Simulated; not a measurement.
The geometry has C5v symmetry (within 0.05 Å) and had no frequency check at the DFT level, so a distortion to lower symmetry isn't ruled out.

Species: SB11H11 (charge 0, multiplicity 1), formula H11B11S.

Task: How many basis functions does frozen-core CCSD(T)/def2-SVPD // PBE0-D3(BJ)/def2-SVP run with an electronic-structure code use, how many core orbitals are frozen, and how many electrons are correlated?

Result: 335 basis functions and 16 frozen orbitals, which leaves 50 correlated electrons. Core time is of the order of hours.
